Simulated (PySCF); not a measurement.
Core levels of `C=C=CCBr`, C4H5Br

Mapped SMILES: `[CH2:1]=[C:2]=[CH:3][CH2:4][Br:5]`. Each H is labelled by its parent atom.

Method: core levels at PBE0/pcJ-1 (dyall-v2z on Br), no solvent, finite nuclei, structure from PBE0-D3(BJ)/def2-SVP; PySCF 2.14 with density-fitted X2C routines.

Spinor energies are not binding energies: they lack relaxation and carry the functional's self-interaction error, while the splittings of deep shells compare well with spectra.

Problem. List the spinor energies −ε of Br5 between 25 eV and 9 keV with their spin–orbit splittings (2c X2C, spin–orbit coupling included (SNSO)).

Solution. 
| shell | −ε (eV) | splitting (eV) |
| --- | --- | --- |
| 2s | 1753.6 |  |
| 2p1/2 | 1577.2 | 47.35 |
| 2p3/2 | 1529.9 |  |
| 3s | 246.61 |  |
| 3p1/2 | 184.91 | 6.94 |
| 3p3/2 | 177.97 |  |
| 3d3/2 | 70.98 | 1.09 |
| 3d5/2 | 69.89 |  |

Problem. What binding energies does ΔSCF with one localised hole give?

Solution. 
```json
{"atom": "Br5", "line": "3d5/2", "binding energy (eV)": "75.35", "−ε less binding energy (eV)": "-5.46", "partner line (eV)": "3d3/2 76.44"}
```

−ε falls short of the binding energy where the functional's self-interaction lifts the orbital by more than relaxation lowers the ion. The partner line adds the orbital splitting. Absolute values are off by a few eV, shifts between compounds are better.

The PySCF run behind this (10 atoms in its input) took 73 s of wall time on one thread of Arm Neoverse V2, with a peak memory of 1.2 GiB. The host was shared, so the time is rough.
